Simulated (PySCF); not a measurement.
Cards and structures have been mixed up. Pair them.

Structures:
1. `CN/N=C/C(C)C`
2. `CCO[C@H]1CC[BH2-][N+]1(C)C`
3. `N#C[C@]1(C(F)F)CO[SiH2]C1`
4. `[AlH3]`
5. `c1(ccsc1)C(Cl)=O`

Card P (geometry PBE0-D3(BJ)/def2-SVP):
- Rotational constants A, B, C: 3.309, 0.918, 0.719 GHz
- Static isotropic polarisability (CAM-B3LYP/def2-SVPD): 92.8 au
- Vertical ionisation energy (ΔSCF CAM-B3LYP/def2-SVPD): 9.65 eV
- Lowest triplet excitation (Tamm–Dancoff) (TDA CAM-B3LYP/def2-SVPD): 3.54 eV
- Strongest line among the 10 lowest singlet transitions (TDDFT CAM-B3LYP/def2-SVPD): S5 at 6.40 eV (194 nm, f = 0.269)

Card Q (geometry PBE0-D3(BJ)/def2-SVP):
* Rotational constants A, B, C: 1.968, 0.991, 0.803 GHz
* Point group: C1
* HOMO energy (PBE0/pcSseg-1): -7.20 eV
* Dipole moment (PBE0/pcSseg-1): 4.52 D

Card R (geometry GFN2-xTB):
* Rotational constants A, B, C: 6.693, 1.112, 1.028 GHz
* Static isotropic polarisability (wB97X-D/def2-SVPD): 84.2 au
* Lowest singlet excitation (TDDFT wB97X-D/def2-SVPD): 5.75 eV (216 nm, f = 0.299)
* Lowest triplet excitation (Tamm–Dancoff) (TDA wB97X-D/def2-SVPD): 3.84 eV
* Isotropic shieldings of nuclei other than C and H, by class (GIAO PBE0/pcSseg-1): -111 (1 N), 139 (1 N) ppm
* HOMO energy (wB97X-D/def2-SVPD): -7.80 eV

Card S (geometry PBE0-D3(BJ)/def2-SVP):
* Rotational constants A, B, C: 132.230, 132.101, 66.083 GHz
* Static isotropic polarisability (CAM-B3LYP/def2-SVPD): 32.3 au
* Vertical ionisation energy (ΔSCF CAM-B3LYP/def2-SVPD): 11.31 eV
* Core binding energies (ΔSCF SCAN, pcX-2 on the ionised atom, pcseg-1 elsewhere, spin-free X2C): Al1s 1567.6 eV
* HOMO energy (CAM-B3LYP/def2-SVPD): -9.98 eV

Card T (geometry PBE0-D3(BJ)/def2-SVP):
- Rotational constants A, B, C: 1.674, 0.944, 0.775 GHz
- Static isotropic polarisability (B3LYP/def2-SVPD): 88.5 au
- Lowest singlet excitation (TDDFT B3LYP/def2-SVPD): 6.73 eV (184 nm, f = 0.001)
- HOMO energy (B3LYP/def2-SVPD): -8.32 eV
- 13C chemical shifts (computed TMS as zero) by class (GIAO KT2/pcSseg-1): 119.2 (1 C), 113.9 (1 C), 73.3 (1 C), 49.7 (1 C), 19.0 (1 C) ppm

All species are isolated and taken at one optimised geometry, non-relativistic unless stated. Electronic properties by PySCF. NMR classes are plain means over equivalent atoms (diastereotopic ones count apart unless rotation or inversion swaps them), as if these changed places fast.

Problem. Which card belongs to which structure?

Solution. P = 5, Q = 2, R = 1, S = 4, T = 3. What ties each card to its structure:
- 1 (card R), C5H12N2, monoisotopic mass 100.1 u, 7 heavy atoms: an asymmetric top with C = 1.028 GHz; polarisability 84.2 au for 56 electrons.
- 2 (card Q), C7H18BNO, monoisotopic mass 143.1 u, 10 heavy atoms: an asymmetric top with C = 0.803 GHz; dipole 4.52 D.
- 3 (card T), C5H7F2NOSi, monoisotopic mass 163.0 u, 10 heavy atoms: 5 C in 5 classes; the least shielded carbon (119.2 ppm) is a CHF2 carbon; an asymmetric top with C = 0.775 GHz; polarisability 88.5 au for 84 electrons.
- 4 (card S), AlH3, monoisotopic mass 30.0 u, 1 heavy atom: core lines of Al; an oblate symmetric top (constants that symmetry makes equal differ by optimisation noise) with C = 66.083 GHz, the highest such constant on the cards; polarisability 32.3 au for 16 electrons.
- 5 (card P), C5H3ClOS, monoisotopic mass 146.0 u, 8 heavy atoms: an asymmetric top with C = 0.719 GHz, the lowest such constant on the cards; polarisability 92.8 au for 74 electrons.

Run times: 12 timed runs behind this (inputs of 4 to 28 atoms) needed 1.1 s to 10 min of wall time each (median 69 s), on one thread of various Arm Neoverse processors (where recorded). Of these: TDDFT wB97X-D/def2-SVPD (19 atoms), 56 s; KT2/pcSseg-1 NMR shielding (17 atoms), 61 s; PBE0-D3(BJ)/def2-SVP geometry optimisation (4 runs, 4 to 28 atoms), 1.1 s to 7.6 min each; TDDFT CAM-B3LYP/def2-SVPD (2 runs, 4 to 11 atoms), 4 s to 3.4 min each; PBE0/pcSseg-1 NMR shielding (2 runs, 19 to 28 atoms), 76 s to 2.6 min each; TDDFT B3LYP/def2-SVPD (17 atoms), 10 min. The times give a sense of scale, and aren't a controlled comparison. Some hosts were shared, so the times are rough.
